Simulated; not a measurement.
Q: Name a neutral molecule of C, O, Si and H with size of the dipole moment (B3LYP/def2-TZVPP) between 0.95 and 1.25 D and size of the dipole moment (ωB97M-V/def2-TZVPP) between 0.95 and 1.25 D (PBE0-D4/def2-TZVP geometry).

A: `CC(C)(C)O[SiH2]OC(C)(C)C` (1.19 D, 1.22 D); `CO[SiH3]` (1.10 D, 1.12 D); `CCO[SiH3]` (1.12 D, 1.13 D); `CC(C)O[SiH3]` (1.22 D, 1.24 D); `CO[SiH2]OC` (1.08 D, 1.11 D); `CCO[SiH2]OC` (1.13 D, 1.16 D). Other molecules can fit too; these were computed, each in one conformer that needn't be the lowest.

B3LYP here is the variant with VWN-RPA as its local correlation; programs differ in this.

Wall times of runs on species here: PBE0-D4/def2-TZVP vibrational analysis (5 runs), 77 s to 4.1 min each. They ran on 2 to 4 threads of various Arm Neoverse and Intel Xeon processors (where recorded), plus one NVIDIA H100 GPU for one of the runs. Some shared hosts and GPUs; development build.
